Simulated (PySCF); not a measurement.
Trends in electronic spectra. Computed, not measured: TDDFT CAM-B3LYP/def2-SVPD, vertical, gas phase, core orbitals frozen in the response (PySCF 2.14.0, density-fitted response routines). Geometries: PBE0-D3(BJ)/def2-SVP; one conformer of each isolated species. Triplets are in the Tamm–Dancoff approximation. Relativistic effects are left out although some hold elements past zinc.

Question: Rank by computed lowest singlet excitation energy, highest first.
A. `CC(C)(S[Si]([Si](C)(Cl)C)(C)C)C`
B. `[GeH2]1[C](C)(C)CC[C@H]1F`
C. `C[Se](C)->B(F)(F)F`
D. `[F][Cu]<-[n]1ccccc1`
E. `Cc1ccc(C)[nH]1`
F. `CC/C=C(/C=C/F)CF`
G. `C[C@@H]1[CH2][GeH2][CH2][C@H](F)C1`
H. `[CH3][Ge@@H]1[CH2]CCC[C@H]1F`

Answer: G (7.72 eV), H (7.31 eV), B (7.12 eV), C (5.94 eV), F (5.65 eV), A (5.50 eV), E (5.32 eV), D (3.59 eV).

```
                            SMILES  S1 (eV)  LUMO (eV)  T1 (eV)  HOMO (eV)  f (S1)  first f ≥ 0.01 (nm)  S1 mainly
C[C@@H]1[CH2][GeH2][CH2][C@H](F)C1     7.72       1.09     7.42      -9.47   0.016                  161  H→L (86%)
      [CH3][Ge@@H]1[CH2]CCC[C@H]1F     7.31       1.20     6.92      -8.80   0.011                  170  H→L (56%)
        C[C]1(C)CC[C@@H](F)[GeH2]1     7.12       1.07     6.45      -8.71   0.034                  174  H→L (50%)
                C[Se](C)->B(F)(F)F     5.94       0.47     5.46      -9.09   0.003                  181  H→L (87%)
                  CC/C=C(/C=C/F)CF     5.65       0.18     3.18      -7.86   0.705                  220  H→L (97%)
   CC(C)(C)S[Si](C)(C)[Si](C)(C)Cl     5.50       0.83     5.02      -7.99   0.004                  196  H→L (46%)
                    Cc1ccc(C)[nH]1     5.32       1.28     4.08      -6.80   0.000                  206  H→L (95%)
               [F][Cu]<-[n]1ccccc1     3.59      -1.18     3.49      -7.76   0.002                  289  H→L (97%)
```

H and L stand for HOMO and LUMO.

- `C[C@@H]1[CH2][GeH2][CH2][C@H](F)C1`: Löwdin shares by element: HOMO carbon 49% or more, germanium 20% (atoms not listed hold the other 31%); LUMO germanium 40%, hydrogen 16% or more, carbon 6% or more (atoms not listed hold the other 38%).
- `[CH3][Ge@@H]1[CH2]CCC[C@H]1F`: Löwdin shares by element: HOMO carbon 37% or more, germanium 18%, fluorine 15% (atoms not listed hold the other 31%); LUMO germanium 23%, carbon 17% or more, hydrogen 9% or more (atoms not listed hold the other 52%).
- `C[C]1(C)CC[C@@H](F)[GeH2]1`: Löwdin shares by element: HOMO carbon 39% or more, germanium 20%, fluorine 8% (atoms not listed hold the other 33%); LUMO germanium 25%, carbon 14% or more, hydrogen 8% or more (atoms not listed hold the other 53%).
- `C[Se](C)->B(F)(F)F`: Löwdin shares by element: HOMO selenium 58%, carbon 14%, boron 6% (atoms not listed hold the other 22%); LUMO selenium 61%, carbon 18% (atoms not listed hold the other 21%).
- `CC/C=C(/C=C/F)CF`: Löwdin shares by element: HOMO carbon 76% or more (atoms not listed hold the other 24%); LUMO carbon 67% or more (atoms not listed hold the other 33%).
- `CC(C)(C)S[Si](C)(C)[Si](C)(C)Cl`: Löwdin shares by element: HOMO sulfur 64%, carbon 11% or more, silicon 8% or more (atoms not listed hold the other 17%); LUMO silicon 17%, chlorine 13%, sulfur 12% (atoms not listed hold the other 57%).
- `Cc1ccc(C)[nH]1`: Löwdin shares by element: HOMO carbon 76% or more (atoms not listed hold the other 24%); LUMO carbon 35% or more, hydrogen 18% or more (atoms not listed hold the other 46%).
- `[F][Cu]<-[n]1ccccc1`: for S1 the Löwdin share of copper is 76% in HOMO and at most 12% in LUMO (metal-to-ligand charge transfer by this measure).

Cost: 8 timed runs behind this (TDDFT CAM-B3LYP/def2-SVPD; inputs of 13 to 33 atoms) took 59 s to 23 min of wall time each (median 4.9 min), on 1 to 2 threads of various AMD EPYC, Arm Neoverse and Intel Xeon processors (where recorded). Some hosts were shared, so the times are rough.
